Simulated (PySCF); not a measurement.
Species: C₇H₁₀.
SMILES with atom numbers: `[CH2:1]=[C:2]1[CH:3]=[C:4]1[CH2:5][CH2:6][CH3:7]` (hydrogens: H8, H9 on C1; H10 on C3; H11, H12 on C5; H13, H14 on C6; H15, H16, H17 on C7)

The same species was optimised twice, with GFN2-xTB and with PBE0-D3(BJ)/def2-SVP (PySCF), and the same property calculations (PySCF, gas phase) were run on both structures.

| coordinate | GFN2-xTB | PBE0-D3(BJ)/def2-SVP | change |
| --- | --- | --- | --- |
| C1=C2 (Å) | 1.311 | 1.334 | +0.023 |
| C2–C3 (Å) | 1.449 | 1.437 | -0.012 |
| C2–C4 (Å) | 1.451 | 1.439 | -0.012 |
| C5–C6 (Å) | 1.530 | 1.523 | -0.007 |
| C4–C5 (Å) | 1.466 | 1.472 | +0.006 |
| C6–C7 (Å) | 1.523 | 1.519 | -0.004 |
| C3=C4 (Å) | 1.328 | 1.326 | -0.002 |
| C4–C5–C6 (°) | 112.6 | 114.2 | +1.6 |
| C5–C6–C7 (°) | 111.3 | 112.9 | +1.6 |
| C1–C2–C4 (°) | 152.8 | 152.2 | -0.6 |
| C2–C4–C5 (°) | 147.7 | 148.2 | +0.5 |
| C3–C2–C4 (°) | 54.5 | 54.9 | +0.4 |
| C3–C4–C5 (°) | 149.6 | 149.3 | -0.3 |
| C2–C4–C3 (°) | 62.7 | 62.5 | -0.2 |
| C1–C2–C3 (°) | 152.7 | 152.9 | +0.2 |
| C3–C4–C5–C6 (°) | 0 | 0 | 0 |
| C4–C5–C6–C7 (°) | 180 | 180 | 0 |

Rotational constants: A = 9709, B = 1136, C = 1036 MHz (GFN2-xTB) against A = 9638, B = 1125, C = 1026 MHz (PBE0-D3(BJ)/def2-SVP). Point groups within 0.08 Å: Cs and Cs.

On the GFN2-xTB structure: lowest singlet, TDDFT (eV) 4.87 [wB97X-D/def2-SVPD]; lowest triplet, Tamm–Dancoff (eV) 3.73 [wB97X-D/def2-SVPD]; isotropic polarisability (au) 84.2 [wB97X-D/def2-SVPD]; HOMO (eV) -7.62 [wB97X-D/def2-SVPD]; LUMO (eV) 1.73 [wB97X-D/def2-SVPD]; dipole (D) 2.71 [wB97X-D/def2-SVPD]; HOMO (eV) -5.80 [PBE0/pcSseg-1]; LUMO (eV) -0.06 [PBE0/pcSseg-1]; dipole (D) 2.63 [PBE0/pcSseg-1]; GIAO shielding of C1 (ppm) 124.7 [PBE0/pcSseg-1]; GIAO shielding of C2 (ppm) 59.4 [PBE0/pcSseg-1]; GIAO shielding of C3 (ppm) 53.9 [PBE0/pcSseg-1]; GIAO shielding of C4 (ppm) 30.9 [PBE0/pcSseg-1]; GIAO shielding of C5 (ppm) 154.5 [PBE0/pcSseg-1]; GIAO shielding of C6 (ppm) 162.5 [PBE0/pcSseg-1]; GIAO shielding of C7 (ppm) 170.3 [PBE0/pcSseg-1].

Task: What do these properties become on the PBE0-D3(BJ)/def2-SVP structure?

Result: 
```
                                    property              level  on GFN2-xTB  on PBE0-D3(BJ)/def2-SVP  change
                  lowest singlet, TDDFT (eV)  wB97X-D/def2-SVPD         4.87                     4.75   -0.12
           lowest triplet, Tamm–Dancoff (eV)  wB97X-D/def2-SVPD         3.73                     3.67   -0.06
               isotropic polarisability (au)  wB97X-D/def2-SVPD         84.2                     85.7    +1.5
                                   HOMO (eV)  wB97X-D/def2-SVPD        -7.62                    -7.52   +0.10
                                   LUMO (eV)  wB97X-D/def2-SVPD         1.73                     1.70   -0.03
                                  dipole (D)  wB97X-D/def2-SVPD         2.71                     2.85   +0.14
energy, GFN2-xTB geometry as zero (kcal/mol)  wB97X-D/def2-SVPD          0.0                     -1.3    -1.3
                                   HOMO (eV)      PBE0/pcSseg-1        -5.80                    -5.70   +0.10
                                   LUMO (eV)      PBE0/pcSseg-1        -0.06                    -0.08   -0.02
                                  dipole (D)      PBE0/pcSseg-1         2.63                     2.76   +0.13
energy, GFN2-xTB geometry as zero (kcal/mol)      PBE0/pcSseg-1          0.0                     -0.9    -0.9
                  GIAO shielding of C1 (ppm)      PBE0/pcSseg-1        124.7                    122.6    -2.1
                  GIAO shielding of C2 (ppm)      PBE0/pcSseg-1         59.4                     56.7    -2.7
                  GIAO shielding of C3 (ppm)      PBE0/pcSseg-1         53.9                     53.1    -0.8
                  GIAO shielding of C4 (ppm)      PBE0/pcSseg-1         30.9                     30.5    -0.4
                  GIAO shielding of C5 (ppm)      PBE0/pcSseg-1        154.5                    153.9    -0.6
                  GIAO shielding of C6 (ppm)      PBE0/pcSseg-1        162.5                    162.2    -0.3
                  GIAO shielding of C7 (ppm)      PBE0/pcSseg-1        170.3                    168.7    -1.6
```

The heavy atoms differ by 0.015 Å rms after alignment. Among bonds between heavy atoms C1=C2 changes most (+0.023 Å). Changes are differences of the printed values. Neither structure is proved a minimum here.

Shape of the structure used: `[CH2:1]=[C:2]1[CH:3]=[C:4]1[CH2:5][CH2:6][CH3:7]`: C3–C4–C5–C6 0°, C4–C5–C6–C7 180°.

wB97X-D is run here without its empirical dispersion term; that term would change no orbital, density or response property at a fixed geometry.

Wall time of the runs with 17 atoms in the input: PBE0/pcSseg-1 NMR shielding (2 runs), 15 to 26 s each; PBE0-D3(BJ)/def2-SVP geometry optimisation, 39 s; TDDFT wB97X-D/def2-SVPD (2 runs), 36 to 79 s each. They ran on one thread (processor not recorded). This isn't a like-for-like benchmark.
